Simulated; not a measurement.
Ionisation ladder of terbium, from Tb XXIII to Tb XLIV. Each ion is in the ground configuration listed by NIST, and IE = E(next ion) - E(this ion). Calculated with a radial shooting solver on a logarithmic mesh with Libxc functionals: scalar-relativistic Kohn-Sham, PBE, spin-polarised, spherical densities, finite nucleus; open shells are filled with parallel spins first (spin-orbit coupling, left out, can overturn this in heavy ions); Fermi nuclear charge, rms radius 5.06 fm.

species,configuration,E (hartree),"IE, Delta-SCF (eV)",-e(HOMO) (eV),HOMO,<r> HOMO (bohr),"IE, NIST (eV)",kind,error (eV)
Tb XXIII,[Kr] 4d7,-11509.1851,733.70,714.27,4d down,0.548,732,theory,+1.7
Tb XXIV,[Kr] 4d6,-11482.2223,773.41,753.81,4d down,0.542,772,theory,+1.4
Tb XXV,[Kr] 4d5,-11453.8001,824.58,804.20,4d up,0.536,816,theory,+8.6
Tb XXVI,[Kr] 4d4,-11423.4973,866.33,845.71,4d up,0.530,866,theory,+0.3
Tb XXVII,[Kr] 4d3,-11391.6604,908.54,887.71,4d up,0.525,909,theory,-0.5
Tb XXVIII,[Kr] 4d2,-11358.2720,951.19,930.16,4d up,0.520,954,theory,-2.8
Tb XXIX,[Kr] 4d1,-11323.3165,994.20,973.00,4d up,0.515,997,theory,-2.8
Tb XXX,[Kr],-11286.7805,1180.7,1159.5,4p,0.506,1165,theory,+15.7
Tb XXXI,[Ar] 3d10 4s2 4p5,-11243.3921,1224.0,1202.9,4p down,0.502,1208,theory,+16.0
Tb XXXII,[Ar] 3d10 4s2 4p4,-11198.4123,1266.9,1246.1,4p down,0.499,1256,theory,+10.9
Tb XXXIII,[Ar] 3d10 4s2 4p3,-11151.8548,1322.9,1301.1,4p up,0.495,1301,theory,+21.9
Tb XXXIV,[Ar] 3d10 4s2 4p2,-11103.2378,1367.6,1345.9,4p up,0.492,1393,theory,-25.4
Tb XXXV,[Ar] 3d10 4s2 4p1,-11052.9786,1411.9,1390.4,4p up,0.488,1443,theory,-31.1
Tb XXXVI,[Ar] 3d10 4s2,-11001.0932,1567.8,1545.8,4s,0.475,1559,theory,+8.8
Tb XXXVII,[Ar] 3d10 4s1,-10943.4779,1618.4,1596.2,4s up,0.472,1610,semi-emp.,+8.0
Tb XXXVIII,[Ar] 3d10,-10884.0009,2764.5,2713.4,3d,0.210,2750,theory,+14.5
Tb XXXIX,[Ar] 3d9,-10782.4063,2869.9,2818.2,3d down,0.208,2852,theory,+17.9
Tb XL,[Ar] 3d8,-10676.9384,2976.4,2924.2,3d down,0.206,2961,theory,+15.4
Tb XLI,[Ar] 3d7,-10567.5577,3083.8,3031.2,3d down,0.204,3078,theory,+5.8
Tb XLII,[Ar] 3d6,-10454.2289,3192.0,3139.1,3d down,0.202,3189,theory,+3.0
Tb XLIII,[Ar] 3d5,-10336.9238,3333.0,3277.9,3d up,0.200,3300,theory,+33.0
Tb XLIV,[Ar] 3d4,-10214.4401,3446.4,3390.8,3d up,0.198,3458,theory,-11.6

Reference values: NIST Atomic Spectra Database (exp. = measured, semi-emp. = semi-empirical, theory = theoretical value adopted there). Errors are taken from the NIST values before rounding. The ionisation energy per charge of the ion left behind rises most, in proportion, at Tb XXXVIII ([Ar] 3d10), from 43.742 to 72.751 eV. Open shells are spherical and high-spin; term and fine-structure splittings are not resolved. Spin-orbit splitting is averaged out at the scalar-relativistic level.

Timing: 23 timed runs behind this took 0.12 to 0.19 s of wall time each (median 0.17 s), on one thread (processor not recorded).
